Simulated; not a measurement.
Basis sets compared for Cu(CNMe)H (C2H4CuN). Charge 0, multiplicity 1. Geometry PBE0-D4/def2-SVP. The program on 4 threads of Arm Neoverse V1 on a shared host; times are rough, and most runs start from earlier orbitals.

```xyz
8

Cu   -1.687    2.168   -0.384
C    -0.559    0.715   -0.127
N     0.155   -0.193    0.033
C     1.006   -1.294    0.229
H     0.839   -1.725    1.227
H     2.056   -0.977    0.148
H     0.806   -2.064   -0.531
H    -2.616    3.371   -0.596
```

The 6-31G sets use Cartesian d functions.

Binding counts from free atoms (Cu doublet, C triplet, N quartet, H doublet) in the same basis, without a counterpoise term.

```csv
level,functions,energy (Eh),HOMO (eV),LUMO (eV),binding per atom (eV),wall time
HF/STO-3G,37,-1751.0925,-3.57,2.98,–,2.2 s
HF/6-31G,64,-1771.0304,-7.91,2.13,2.48,0.35 s
HF/def2-TZVP,162,-1771.4438,-8.27,2.51,2.50,1.4 s
PBE-D4/def2-SVP,93,-1773.1088,-4.72,-1.60,3.98,0.85 s
PBE-D4/def2-TZVP,162,-1773.5126,-4.97,-1.86,3.90,2.8 s
r2SCAN-D4/def2-TZVP (with forces),162,-1773.8261,-5.08,-1.67,3.78,3.8 s
PBE0-D4/def2-SVP,93,-1773.1125,-5.72,-0.69,3.82,1.1 s
PBE0-D4/def2-TZVP,162,-1773.5050,-5.96,-0.91,3.75,2 s
```

Question: Estimate the rows for PBE-D4/def2-TZVPD, r2SCAN-D4/def2-TZVPD, PBE0-D4/def2-TZVPD.

Answer: 
```json
{"level": "PBE-D4/def2-TZVPD", "functions": "195", "energy (Eh)": "-1773.5139", "HOMO (eV)": "-4.99", "LUMO (eV)": "-1.96", "binding per atom (eV)": "3.90", "wall time": "2.3 s"}
{"level": "r2SCAN-D4/def2-TZVPD", "functions": "195", "energy (Eh)": "-1773.8271", "HOMO (eV)": "-5.09", "LUMO (eV)": "-1.75", "binding per atom (eV)": "3.78", "wall time": "6 s"}
{"level": "PBE0-D4/def2-TZVPD", "functions": "195", "energy (Eh)": "-1773.5061", "HOMO (eV)": "-5.98", "LUMO (eV)": "-1.06", "binding per atom (eV)": "3.75", "wall time": "3.3 s"}
```
